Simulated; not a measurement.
The numbers below are computed, except where a source is named.
Q: Ionisation of neutral actinium, [Rn] 6d1 7s2, to [Rn] 7s2 as the strength of local exchange is varied. Level of theory: scalar-relativistic Kohn-Sham, Slater X-alpha exchange (alpha = 2/3 is LDA exchange), no correlation, spin-polarised, spherical densities, finite nucleus; open shells are filled with parallel spins first (spin-orbit coupling, left out, can overturn this in heavy ions); Fermi nuclear charge, rms radius 5.6697 fm (a radial shooting solver on a logarithmic mesh with Libxc functionals).

| alpha | E(Ac) (hartree) | exchange (hartree) | IE (eV) | -e of the level emptied (eV) | <r> of it (bohr) |
|---|---|---|---|---|---|
| 0.576 | -25611.3012 | -364.0043 | 3.775 | 1.215 (6d) | 3.870 |
| 0.595 | -25623.3995 | -376.1888 | 3.906 | 1.319 (6d) | 3.817 |
| 0.631 | -25646.3382 | -399.3061 | 4.159 | 1.524 (6d) | 3.724 |
| 0.655 | -25661.6421 | -414.7402 | 4.333 | 1.666 (6d) | 3.667 |
| 0.683 | -25679.5082 | -432.7694 | 4.539 | 1.837 (6d) | 3.605 |
| 0.713 | -25698.6642 | -452.1136 | 4.764 | 2.027 (6d) | 3.542 |
| 0.886 | -25809.4083 | -564.2137 | 6.156 | 3.232 (6d) | 3.246 |
| ? | -25669.2975 | -422.4640 | 4.420 | 1.739 (6d) | 3.640 |

Which alpha was used in the last row?

A: alpha = 0.667. NIST Atomic Spectra Database: 5.380 eV (measured). The Delta-SCF value meets it near alpha = 0.79. Open shells are spherical and high-spin; term and fine-structure splittings are not resolved. Spin-orbit splitting is averaged out at the scalar-relativistic level.

Run times: 16 timed runs behind this needed 0.29 to 0.32 s of wall time each (median 0.3 s), on one thread (processor not recorded).
